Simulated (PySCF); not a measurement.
SMILES CC[O][Sn]([NH2])([OH])[O]CC (C₄H₁₃NO₃Sn) (GFN2-xTB optimised geometry):

```
22

C     -2.959     1.072     0.357
C     -1.789     1.559    -0.478
O     -0.540     1.126     0.000
Sn     0.070    -0.759     0.000
N     -0.712    -1.815    -1.534
O     -0.528    -1.647     1.628
O      2.043    -0.759     0.000
C      2.876     0.374    -0.029
C      2.762     1.241     1.213
H     -3.886     1.497    -0.017
H     -2.823     1.362     1.396
H     -3.017    -0.013     0.305
H     -1.725     2.652    -0.436
H     -1.931     1.263    -1.523
H      0.028    -2.132    -2.154
H     -1.153    -2.652    -1.163
H     -0.072    -1.366     2.422
H      3.886    -0.043    -0.108
H      2.683     0.978    -0.921
H      2.963     0.647     2.101
H      1.752     1.645     1.276
H      3.472     2.062     1.161
```

Calculation: PySCF with PBE0/def2-SVP, def2 effective core potentials past Kr.

Problem. What are the frontier orbital energies and the dipole moment?

Solution. HOMO-2 -7.83 eV, HOMO-1 -7.59 eV, HOMO -7.54 eV, LUMO -0.86 eV, LUMO+1 1.24 eV; dipole moment 0.48 D.
